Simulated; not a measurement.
Reactions of C$_{2}$H$_{8}$Si, SMILES `CC[SiH3]`.

Isolated molecules relaxed with PBE0-D4/def2-TZVP; ΔE leaves out vibrations. CBS: MP2 limit from def2 TZ/QZ plus the TZ coupled-cluster correction, frozen cores. This one scheme is used for every species. Elements past krypton have def2 core potentials. For As, Sn outer-core shells are correlated without core-valence functions, which leaves a few kJ/mol of doubt a bond. Scalar relativity is left out up to krypton. Each species was taken in one conformer, which may not be the lowest.

Order these by ΔE at CCSD(T)/CBS, lowest first. (Best estimate.)
A. `CC[SiH3]` + `[OH][Al]([OH])[OH]` → `[OH][Al]([OH])[O][SiH3]` + ethane
B. `CC[SiH3]` + `CCS` → `CCSCC` + SiH₄
C. `CC[SiH3]` + `[SH][Sn][SH]` → `C[S][Sn][SH]` + `C[SiH3]`
D. `CC[SiH3]` + `CCBS` → `CCBS[SiH3]` + ethane
E. `CC[SiH3]` + arsine → `[SiH3]C[AsH2]` + CH₄
F. `CC[SiH3]` + `C=C(F)S` → `C=C(F)S[SiH3]` + ethane
G. `CC[SiH3]` + `[SiH3]NP` → `CCN([SiH3])P` + SiH₄
H. `CC[SiH3]` + `NC(O)O` → `OC(O)N[SiH3]` + ethane

A (-1.21 eV), F (-0.73 eV), D (-0.63 eV), H (-0.50 eV), E (-0.33 eV), C (0.00 eV), B (+0.31 eV), G (+0.57 eV).

Largest T1 diagnostic: 0.016, for `[SH][Sn][SH]`.

Wall times of runs on species here: PBE0-D4/def2-TZVP vibrational analysis (15 runs), 1.7 s to 4.3 min each. They ran on 2 to 4 threads of various Arm Neoverse and Intel Xeon processors (where recorded). Some shared hosts; development build.
